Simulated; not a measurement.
Species: Sm10+. Configuration: [Kr] 4d10 4f2 5s2 5d2 (not the ground configuration). Calculated with a radial shooting solver on a logarithmic mesh with Libxc functionals: scalar-relativistic Kohn-Sham, HCTH/407, spin-polarised, spherical densities, point nucleus; open shells are filled with parallel spins first (spin-orbit coupling, left out, can overturn this in heavy ions).

Local quantities along the radius. ELF = 1/(1 + alpha^2) is the electron localisation function; alpha = (tau - tau_W)/tau_unif compares the Pauli kinetic energy density with that of the uniform gas (summed over spins). tau is taken from the large components.

r (bohr),ELF,alpha
0.002114,0.999,0.02708
0.002797,0.999,0.03032
0.003672,0.999,0.03542
0.004819,0.998,0.04378
0.006377,0.997,0.05859
0.00837,0.993,0.08496
0.01099,0.982,0.1370
0.01454,0.939,0.2541
0.01908,0.791,0.5134
0.02504,0.492,1.016
0.03314,0.325,1.443
0.04349,0.445,1.117
0.05709,0.681,0.6837
0.07554,0.733,0.6030
0.09915,0.517,0.9671
0.1301,0.341,1.389
0.1722,0.586,0.8403
0.226,0.749,0.5784
0.2991,0.457,1.090
0.3925,0.238,1.789
0.5152,0.685,0.6782
0.6817,0.712,0.6365
0.8948,0.367,1.312
1.175,0.234,1.807
1.554,0.339,1.396
2.04,0.154,2.345
2.677,0.015,8.118
3.543,0.000,63.36

On this mesh the ELF has minima near r = 0.033, 0.13, 0.39, 1.2 bohr, which separate the shells, and maxima near 0.066 (0.74), 0.23 (0.75), 0.59 (0.76), 1.6 (0.34).

The run behind this took 0.26 s on one thread of Arm Neoverse V2. The host was shared, so the time is rough.
